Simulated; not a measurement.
Reactions of C$_{2}$H$_{6}$InN (`NC=[CH][InH2]`).

Calculated with an electronic-structure code (gas phase, PBE0-D4/def2-TZVP geometries, no zero-point term in ΔE). CCSD(T)/CBS adds triple-zeta CCSD(T) − MP2 to the extrapolated MP2 energy (def2 sets, frozen cores). This one scheme is used for every species. Double bonds are as drawn, so ΔE can hold a change between cis and trans. DFT in def2-TZVPP. B3LYP here is the variant with VWN-RPA as its local correlation; programs differ in this. Elements past krypton have def2 core potentials. For In outer-core shells are correlated without core-valence functions, which leaves a few kJ/mol of doubt a bond. Each species was taken in one conformer, which may not be the lowest. Close contacts that the SMILES don't draw, and that count in the energies: In···N 2.55 Å in `C[C](=N)[InH2]`.

| reaction | B3LYP-D4 (kJ/mol) | PBE-D4 (kJ/mol) | revPBE-D4 (kJ/mol) | MP2/CBS(def2) (kJ/mol) | CCSD(T)/CBS(def2) (kJ/mol) |
| --- | --- | --- | --- | --- | --- |
| `N/C=[CH]\[InH2]` + H₂ → `C=[CH][InH2]` + NH₃ | -39 | -29 | -26 | -42 | -50 |
| `N/C=[CH]\[InH2]` + H₂S → `S/C=[CH]\[InH2]` + NH₃ | 9 | 7 | 5 | -2 | 1 |
| `N/C=[CH]\[InH2]` + `N=C([SiH3])S` → `N=[C]([SiH3])[InH2]` + `N/C=C\S` | 38 | 40 | 40 | 44 | 38 |
| `N/C=[CH]\[InH2]` + `CS[SiH2]S` → `C[S][InH2]` + `N/C=C/[SiH2]S` | -51 | -47 | -45 | -45 | -48 |
| `N/C=[CH]\[InH2]` → `C/C=[N]\[InH2]` | -18 | -13 | -17 | -13 | -19 |
| `N/C=[CH]\[InH2]` → `C[C](=N)[InH2]` | 15 | 15 | 13 | 17 | 10 |
| `N/C=[CH]\[InH2]` → `C=C[NH][InH2]` | -31 | -25 | -27 | -30 | -34 |
| `N/C=[CH]\[InH2]` + H–F → `N/C=C\F` + `[InH3]` | 71 | 74 | 76 | 112 | 93 |
| `N/C=[CH]\[InH2]` → `CC#[N+][InH3-]` | -19 | 0 | -5 | -22 | -25 |
| `N/C=[CH]\[InH2]` + CH₃OH → `CO/C=C/N` + `[InH3]` | 65 | 65 | 63 | 90 | 78 |

Largest T1 diagnostic: 0.017, for `C/C=[N]\[InH2]`.

Wall times of runs on species here (2 to 12 atoms): revPBE-D4/def2-TZVPP single point (21 runs), 0.1 to 4.1 s each; PBE0-D4/def2-TZVPP single point (21 runs), 0.05 to 6 s each; PBE0-D4/def2-TZVP relaxation (21 runs), 0.15 s to 2.2 min each; PBE0-D4/def2-TZVP vibrational analysis (21 runs), 0.15 s to 3.7 min each. They ran on 2 to 4 threads of various AMD EPYC, Arm Neoverse and Intel Xeon processors (where recorded). Some hosts were shared with other jobs. The program was a development build.
